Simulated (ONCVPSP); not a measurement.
Plane-wave convergence, ONCV potential for Si

- Element: Si
- Generator: ONCVPSP 4.0.1
- Type: optimised norm-conserving Vanderbilt (ONCV)
- Functional: LDA (Perdew-Wang 92)
- Relativity: scalar-relativistic
- Frozen core: [He]
- Valence charge: 12
- Reference configuration: 2s2 2p6 3s2 3p2
- Partial waves: 2s+3s: rc 1.15 bohr, ncon 3, nbas 8, qcut 13.1 1/bohr, 2 projectors; 2p+3p: rc 1.10 bohr, ncon 4, nbas 8, qcut 11.2 1/bohr, 2 projectors; d scattering state at 0.05 Ha: rc 0.85 bohr, ncon 4, nbas 8, qcut 10 1/bohr, 2 projectors, debl 0.5 Ha
- Local potential: polynomial inside 0.60 bohr (lpopt 3, dvloc0 4 Ha)
- Core correction: Teter function, fcfact 5.5, rcfact 1.55

Problem. For each optimised wave give the share of its norm inside rc, the residual kinetic energy above qcut (Ha) and the cutoffs (Ha) for errors of 10, 1, 0.1 and 0.01 mHa per electron.

Solution.

| wave | norm inside rc | residual KE | 10 mHa | 1 mHa | 0.1 mHa | 0.01 mHa |
| --- | --- | --- | --- | --- | --- | --- |
| 2s | 0.974 | 1.6e-09 | 24.9 | 32.9 | 39.9 | 45.8 |
| 3s | 0.081 | 2.3e-09 | 17.6 | 25.0 | 31.2 | 48.8 |
| 2p | 0.958 | 2.5e-04 | 49.5 | 57.6 | 106.0 | 179.7 |
| 3p | 0.037 | 1.3e-04 | 41.6 | 53.8 | 64.8 | 183.8 |
| d projector 1 | 0.000 | 3.8e-06 | 1.5 | 8.1 | 23.3 | 41.8 |
| d projector 2 | 0.010 | 8.0e-05 | 12.7 | 30.2 | 48.1 | 110.2 |

The occupied waves need 58 Ha and 106 Ha for 1 and 0.1 mHa. Rows with under 1 % of the norm inside rc give no meaningful cutoff. 1 of 4 tests not solved or not reliable.

Time and hardware: the ONCVPSP run behind this took 2.9 s (wall time) on one thread (processor not recorded).
